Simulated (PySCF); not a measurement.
Which level of theory gave which numbers?

Species: CH₆GeOSi.
SMILES: `C1[O][GeH2][SiH2]1`

The closed-shell ground state was solved 7 times with PySCF (density fitting, gas phase), always in the pcSseg-2 basis (262 functions), with these functionals: B97-2, BLYP, CAM-B3LYP, HF, LC-wPBE, mPW1PW91 and wB97X-D. Isolated species at its PBE0-D3(BJ)/def2-SVP geometry, gas phase. Relativistic effects, spin–orbit coupling among them, are left out although an element past zinc is present.

```
row  total energy (Eh)  HOMO (eV)  LUMO (eV)  dipole (D)
  P         -2483.5460      -5.99      -1.31        1.62
  Q         -2484.0299      -7.33      -0.60        1.69
  R         -2483.6015      -8.98       0.34        1.91
  S         -2483.5439      -9.47       1.11        1.79
  T         -2483.0920     -10.30       1.47        1.88
  U         -2480.5758     -10.30       2.25        2.10
  V         -2483.6694      -7.63      -0.61        1.70
```

**Question.** Which functional belongs to which row?

**Answer.** P = BLYP, Q = B97-2, R = CAM-B3LYP, S = wB97X-D, T = LC-wPBE, U = HF, V = mPW1PW91. By rising HOMO–LUMO gap: BLYP (GGA) 4.68 eV; B97-2 (global hybrid, 21 % exact exchange) 6.73 eV; mPW1PW91 (global hybrid, 25 % exact exchange) 7.02 eV; CAM-B3LYP (range-separated hybrid) 9.32 eV; wB97X-D (range-separated hybrid) 10.58 eV; LC-wPBE (range-separated hybrid) 11.77 eV; HF (all exact exchange) 12.55 eV. Total energies of different functionals aren't bounds to one another; each is stationary for its own functional.

Note: wB97X-D ran without an empirical dispersion term, which enters the total energy and its gradient alone.

Wall times with 10 atoms in the input: HF/pcSseg-2 NMR shielding, 21 s; B97-2/pcSseg-2 NMR shielding, 34 s; mPW1PW91/pcSseg-2 NMR shielding, 34 s; BLYP/pcSseg-2 NMR shielding, 44 s; wB97X-D/pcSseg-2 NMR shielding, 46 s; CAM-B3LYP/pcSseg-2 NMR shielding, 49 s; LC-wPBE/pcSseg-2 NMR shielding, 58 s. They ran on one thread of Arm Neoverse V1. Each time covers all that its run computed. The hosts were shared with other jobs.
